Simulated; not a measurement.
Results of a calculation; reference values are marked as such.
Species: the manganese ion Mn+. Configuration: [Ar] 3d5 4s1.

Level of theory: non-relativistic Kohn-Sham, PBE, spin-polarised, spherical densities, point nucleus; open shells are filled with parallel spins first (a radial shooting solver on a logarithmic mesh with Libxc functionals).

Energy parts (hartree):
| part | energy |
|---|---|
| total | -1150.49294 |
| kinetic | 1149.59430 |
| electron-nucleus | -2727.20520 |
| Hartree | 478.77035 |
| exchange-correlation | -51.65240 |

Orbitals (lengths in bohr, moments of r in powers of bohr):
| orbital | occ. | eigenvalue (hartree) | <r^2> |
|---|---|---|---|
| 1s up | 1 | -234.4971 | 0.005083 |
| 1s down | 1 | -234.4963 | 0.005083 |
| 2s up | 1 | -27.22026 | 0.09433 |
| 2s down | 1 | -27.14008 | 0.09393 |
| 2p up | 3 | -23.36456 | 0.07592 |
| 2p down | 3 | -23.30425 | 0.07551 |
| 3s up | 1 | -3.44958 | 0.8536 |
| 3s down | 1 | -3.25437 | 0.8592 |
| 3p up | 3 | -2.35100 | 0.9700 |
| 3p down | 3 | -2.15810 | 0.9820 |
| 3d up | 5 | -0.60848 | 1.768 |
| 4s up | 1 | -0.45778 | 8.774 |
| 3d down | 0 | -0.42660 | 1.973 |

The highest occupied level is 4s up at -12.457 eV. Spin moment in Bohr magnetons: 6.

Time and hardware: the run behind this took 0.23 s (wall time) on one thread of Arm Neoverse N1. The host was shared, so the time is rough.
